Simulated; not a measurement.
Reactions of CH9SbSi2 (`[SiH3]C[SiH2][SbH2]`).

Computed with an electronic-structure code on PBE0-D4/def2-TZVP structures; ΔE is electronic, products minus reactants. CCSD(T)/CBS is the MP2 limit (def2-TZVPP, def2-QZVPP) plus CCSD(T) − MP2 in def2-TZVPP, frozen cores. This one scheme is used for every species. Functionals use def2-TZVPP. def2 core potentials past Kr. For Br, Sb outer-core shells are correlated without core-valence functions, which leaves a few kJ/mol of doubt a bond. Scalar relativity is left out up to krypton. One conformer a species, not always the lowest.

| reaction | CCSD(T)/CBS(def2) (kcal/mol) |
| --- | --- |
| `[SiH3]C[SiH2][SbH2]` + NH₃ → `N[SiH2]C[SiH3]` + `[SbH3]` | ? |
| `[SiH3]C[SiH2][SbH2]` + `C#CN` → `N[SiH2][SbH2]` + `C#CC[SiH3]` | -17.1 |
| `[SiH3]C[SiH2][SbH2]` + NH₃ → `N[SiH2][SbH2]` + `C[SiH3]` | -7.7 |
| `[SiH3]C[SiH2][SbH2]` + `CCF` → `CC(F)C[SiH3]` + `[SiH3][SbH2]` | 9.0 |
| `[SiH3]C[SiH2][SbH2]` + HBr → `[SiH3]C[SiH2]Br` + `[SbH3]` | -14.7 |
| `[SiH3]C[SiH2][SbH2]` + `C=C[SiH3]` → `C=C([SiH3])C[SiH3]` + `[SiH3][SbH2]` | ? |
| `[SiH3]C[SiH2][SbH2]` + H₂ → `[SiH3][SbH2]` + `C[SiH3]` | -3.2 |
| `[SiH3]C[SiH2][SbH2]` + H₂O → `OC[SiH2][SbH2]` + SiH₄ | 28.6 |
| `[SiH3]C[SiH2][SbH2]` + HCl → `Cl[SiH2][SbH2]` + `C[SiH3]` | ? |
| `[SiH3]C[SiH2][SbH2]` + CH₃OH → `CO[SiH2]C[SiH3]` + `[SbH3]` | -13.3 |

Question: Fill in the missing values. (Best estimate.)

Answer: Computed: `[SiH3]C[SiH2][SbH2]` + NH₃ → `N[SiH2]C[SiH3]` + `[SbH3]`: -1.6 kcal/mol; `[SiH3]C[SiH2][SbH2]` + `C=C[SiH3]` → `C=C([SiH3])C[SiH3]` + `[SiH3][SbH2]`: +10.4 kcal/mol; `[SiH3]C[SiH2][SbH2]` + HCl → `Cl[SiH2][SbH2]` + `C[SiH3]`: -20.4 kcal/mol.

Largest T1 diagnostic: 0.014, for `[SbH3]`.

Wall-clock times of runs on species here (2 to 15 atoms): PBE0-D4/def2-TZVPP single point (23 runs), 0.05 to 6 s each on 2 to 4 threads, plus one NVIDIA H100 GPU for one of the runs; PBE0-D4/def2-TZVP vibrational analysis (20 runs), 0.15 s to 4.7 min each on 2 to 4 threads. They ran on various AMD EPYC, Arm Neoverse and Intel Xeon processors (where recorded). Some hosts and some GPUs were shared, and the program was a development build.
